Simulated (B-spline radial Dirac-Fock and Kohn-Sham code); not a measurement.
f′ and f″ of Hs, 7.293 keV to 76.57 keV

These are calculated numbers from a radial finite-basis atomic code; the model is the dispersion relation over Dirac-Hartree-Slater subshell photoionisation cross sections, with the Kissel-Pratt high-energy constant (isolated atom, no bound-bound lines or fine structure). The forward scattering factor is f₀ + f′ + i f″.

Edges near this range: L1 34852.4 eV, L2 33946.1 eV, L3 25036.1 eV, M1 9268.7 eV, M2 8820.6 eV, M3 6679.2 eV, M4 5963.5 eV, M5 5579.5 eV.

```
hν (eV)   λ (Å)   f′ (e)  f″ (e)
   7293   1.700  -12.636  26.152
   7516   1.650  -11.417  24.958
 8047.8   1.541   -9.538  22.418
 9251.7   1.340   -8.324  19.046
  10050   1.234   -6.224  17.540
  12000   1.033   -4.867  13.461
  13530  0.9164        ?       ?
  15000  0.8266   -4.643   9.618
17479.3  0.7093   -4.999   7.625
  17630  0.7033   -5.030   7.525
22162.9  0.5594   -6.572   5.293
  23450  0.5287   -7.531   4.849
24209.8  0.5121   -8.586   4.615
  30000  0.4133   -5.656   7.296
  31760  0.3904   -5.807   6.626
  34750  0.3568   -7.285   8.376
  36210  0.3424   -5.108   9.065
  36220  0.3423   -5.100   9.061
  39120  0.3169   -3.674   8.096
  40000  0.3100   -3.419   7.835
  52030  0.2383   -2.053   5.273
  52890  0.2344   -2.021   5.142
  76570  0.1619   -1.881   2.888
```

**Question.** What are f′ and f″ at 13530 eV?

**Answer.** f′ = -4.616 and f″ = 11.239 electrons. By the optical theorem f″ corresponds to a photoabsorption cross section 2 rₑ λ f″ = 58000 b.
